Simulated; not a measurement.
Species: Cd IV. Configuration: [Kr] 4d9.

Method: Dirac Kohn-Sham, BP86, spin-unpolarised, spherical densities, finite nucleus; open shells fill j = l - 1/2 first; Fermi nuclear charge, rms radius 4.6087 fm; computed with a radial shooting solver on a logarithmic mesh with Libxc functionals.

Energy parts (hartree):
part                        energy
total                  -5594.59803
kinetic                 5866.47629
electron-nucleus      -13513.90874
Hartree                 2207.53591
exchange-correlation    -154.70149

Orbitals (lengths in bohr, moments of r in powers of bohr; <r^-3> diverges for s and p1/2; r(max) is where P^2 peaks):
orbital  occ.  eigenvalue (hartree)     <r^2>   r(max)      <r>  <r^-3>  small-component weight
1s1/2       2             -975.6770  0.001249  0.01967  0.03039       -                3.10e-02
2s1/2       2             -145.9425   0.02037   0.1113   0.1313       -                6.51e-03
2p1/2       2             -135.9628   0.01520  0.08596   0.1112       -                6.53e-03
2p3/2       4             -128.8867   0.01651  0.09030   0.1164    3752                6.25e-03
3s1/2       2             -28.28033    0.1468   0.3240   0.3580       -                1.85e-03
3p1/2       2             -24.28020    0.1420   0.3104   0.3494       -                1.79e-03
3p3/2       4             -23.01647    0.1508   0.3204   0.3604   681.9                1.72e-03
3d3/2       4             -15.93600    0.1317   0.2641   0.3326   105.6                1.60e-03
3d5/2       6             -15.67921    0.1344   0.2670   0.3361   99.12                1.58e-03
4s1/2       2              -5.19665    0.8682   0.7946   0.8757       -                4.81e-04
4p1/2       2              -3.90828    0.9937   0.8270   0.9323       -                4.24e-04
4p3/2       4              -3.69086     1.058   0.8516   0.9619   117.3                4.02e-04
4d3/2       4              -1.70263     1.671   0.9627    1.189   12.01                2.67e-04
4d5/2       5              -1.67419     1.709   0.9726    1.202   11.16                2.62e-04

The highest occupied level is 4d5/2 at -45.557 eV. Summed over all electrons, <r^2> = 25.84 bohr^2, which gives a Langevin (diamagnetic) susceptibility term of -20.5 x 10^-6 cm^3/mol. For comparison, the ionisation energy in NIST's Atomic Spectra Database is 51 eV (theoretical). In exact Kohn-Sham theory the highest level is minus the ionisation energy, but local and semilocal functionals leave it too shallow, through self-interaction and a potential that decays too fast; potentials with the right tail come closer. The electron density at the nucleus is 1.596e+05 e/bohr^3.

Beside tabulated values, note that spin-unpolarised runs miss the spin-polarisation part of the exchange energy of open shells.

The run behind this took 0.15 s (wall time) on one thread (processor not recorded).
